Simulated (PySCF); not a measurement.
C9H18.
Structure used (PBE0-D3(BJ)/def2-SVP), in Å, numbered top down from 1:
```xyz
27
C9H18 angstrom
C     -1.7059   -1.6163   -0.1047
C     -1.2257   -0.1747    0.0898
C     -2.0940    0.7478   -0.7712
C     -1.3992    0.2109    1.5613
C      0.2433   -0.0660   -0.3774
C      1.2704   -0.9454    0.3434
C      2.6296   -0.4224   -0.1386
C      2.3891    1.0479   -0.5554
C      0.9010    1.3153   -0.2958
H     -1.1510   -2.3198    0.5342
H     -1.5785   -1.9377   -1.1512
H     -2.7742   -1.7097    0.1478
H     -3.1593    0.6331   -0.5149
H     -1.9791    0.5135   -1.8419
H     -1.8299    1.8063   -0.6270
H     -1.0950    1.2511    1.7526
H     -0.8169   -0.4423    2.2288
H     -2.4570    0.1193    1.8542
H      0.2487   -0.3664   -1.4442
H      1.1738   -0.8020    1.4326
H      1.1381   -2.0197    0.1478
H      3.4042   -0.5187    0.6369
H      2.9807   -1.0118   -0.9999
H      3.0334    1.7517   -0.0075
H      2.6202    1.1858   -1.6231
H      0.4736    2.0438   -1.0005
H      0.7617    1.7278    0.7175
```

Jobs on this species (27 atoms, 72 electrons) with PySCF (density fitting). Hardware of each: one thread of an Arm Neoverse N1 (shared host). Other jobs ran on the host; a repeat could differ by tens of per cent or more.

```json
{"level and settings": "KT2/pcSseg-1", "work": "shieldings", "basis functions": "243", "SCF cycles": "?", "wall time": "?"}
{"level and settings": "PBE0-D3(BJ)/def2-SVP, grid level 1", "work": "geometry optimisation from an MMFF94s start", "basis functions": "216", "SCF cycles": "29", "wall time": "4.4 min"}
{"level and settings": "PBE0/pcSseg-1", "work": "shieldings, charges and field gradients", "basis functions": "243", "SCF cycles": "12", "wall time": "1.9 min"}
{"level and settings": "PBE0/def2-SVPD", "work": "10 singlets by full TDDFT, 4 Tamm–Dancoff triplets, polarisability, ΔSCF ions", "basis functions": "324", "SCF cycles": "13", "wall time": "8.9 min"}
```

Problem. Fill in the missing figures.

Solution. 
- KT2/pcSseg-1; shieldings: 2.3 min, 14 SCF cycles

Problem. What do all jobs in the table cost together?

Solution. About 18 min; the longest takes about 51 % of that, and about 4.7 times as long as the shortest.
